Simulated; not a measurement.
Values are calculated unless marked as measured or tabulated.
Problem. Neutral protactinium is in [Rn] 5f2 6d1 7s2. Code: a radial shooting solver on a logarithmic mesh with Libxc functionals. Model: scalar-relativistic Kohn-Sham, PBE, spin-polarised, spherical densities, finite nucleus; Fermi nuclear charge, rms radius of each element as measured or else 0.836 A^(1/3) + 0.57 fm. Open shells are filled with parallel spins first. One electron is removed from 6p, 6d, 7s, 5f in turn, with full relaxation. Which removal costs least, and what does each cost?

Solution. 6d 5.658 eV; 7s 5.996 eV; 5f 7.741 eV; 6p 25.691 eV. The 6d electron leaves first.

Run times: 5 timed runs behind this took 0.33 to 4.2 s of wall time each (median 0.35 s), on one thread (processor not recorded).
